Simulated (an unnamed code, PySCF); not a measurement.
Species: 3-fluorobut-3-enal, C$_{4}$H$_{5}$FO (charge 0, singlet). 
Structure (B3LYP-D3(BJ)/def2-TZVP (unnamed code) minimum search):
```
C
H 1 1.0883
H 1 1.0971 2 108.52
C 1 1.4908 2 111.22 3 -119.49
C 4 1.3204 1 128.47 2 -12.00
F 4 1.3588 5 119.82 1 178.63
H 5 1.0792 4 119.96 6 179.34
H 5 1.0802 7 119.00 4 -179.81
C 1 1.5197 2 108.85 3 116.25
O 9 1.2008 1 123.37 2 -14.07
H 9 1.1077 10 121.26 1 179.54
```
Charge 0, spin multiplicity 1.

Total electronic energies in hartree. Valence correlation only, unless marked. Spin-orbit coupling is left out. Non-relativistic unless marked X2C. CBS(X,Y): correlation extrapolated as X^-3; Hartree-Fock from the larger set. The bracket is a focal-point correction in the basis named.

```json
[
 {"level": "HF/aug-cc-pVDZ", "program": "unnamed code", "energy (Eh)": "-328.69239"},
 {"level": "HF/aug-cc-pVTZ", "program": "unnamed code", "energy (Eh)": "-328.77439"},
 {"level": "HF/cc-pVTZ", "program": "unnamed code", "energy (Eh)": "-328.76989"},
 {"level": "HF/def2-TZVPD", "program": "PySCF", "energy (Eh)": "-328.78370"},
 {"level": "HF/cc-pVQZ", "program": "unnamed code", "energy (Eh)": "-328.79402"},
 {"level": "r2SCAN/def2-TZVPD", "program": "unnamed code", "energy (Eh)": "-330.42576"},
 {"level": "B3LYP/def2-TZVPD", "program": "PySCF", "energy (Eh)": "-330.60489"},
 {"level": "PBE0/6-31G*", "program": "unnamed code", "energy (Eh)": "-330.09230"},
 {"level": "PBE0/def2-SVP", "program": "unnamed code", "energy (Eh)": "-329.85072"},
 {"level": "PBE0-D4/def2-TZVP", "program": "unnamed code + dftd4", "energy (Eh)": "-330.23703"},
 {"level": "PBE0/def2-TZVP", "program": "unnamed code", "energy (Eh)": "-330.23093"},
 {"level": "HSE06/def2-TZVPD", "program": "unnamed code", "energy (Eh)": "(withheld)"},
 {"level": "LC-wPBE-D4/def2-TZVPD", "program": "unnamed code + dftd4", "energy (Eh)": "-330.39747"},
 {"level": "B2GP-PLYP/def2-TZVPD", "program": "unnamed code", "energy (Eh)": "(withheld)"},
 {"level": "MP2/6-31G*", "program": "unnamed code", "energy (Eh)": "-329.49349"},
 {"level": "RI-MP2/CBS(aug-cc-pVTZ,aug-cc-pVQZ)", "program": "unnamed code", "energy (Eh)": "-330.0605"},
 {"level": "SCS-MP2/aug-cc-pVDZ", "program": "unnamed code", "energy (Eh)": "-329.61133"},
 {"level": "CCSD/6-31G*", "program": "unnamed code", "energy (Eh)": "-329.53138"},
 {"level": "CCSD/cc-pVTZ", "program": "unnamed code", "energy (Eh)": "-329.91886"},
 {"level": "CCSD(T)/6-31G", "program": "unnamed code", "energy (Eh)": "-329.16464"},
 {"level": "X2C-CCSD(T)/cc-pVTZ-DK", "program": "unnamed code", "energy (Eh)": "-330.16469"},
 {"level": "CCSD(T) with core electrons/cc-pwCVTZ", "program": "unnamed code", "energy (Eh)": "-330.29054"},
 {"level": "RI-MP2/CBS(cc-pVTZ,cc-pVQZ)+[CCSD(T)-MP2]/cc-pVTZ", "program": "unnamed code", "energy (Eh)": "-330.1336"}
]
```

Q: Some entries are withheld; supply them.

A: 
- HSE06/def2-TZVPD, energy (Eh): -330.21648
- B2GP-PLYP/def2-TZVPD, energy (Eh): -330.29325
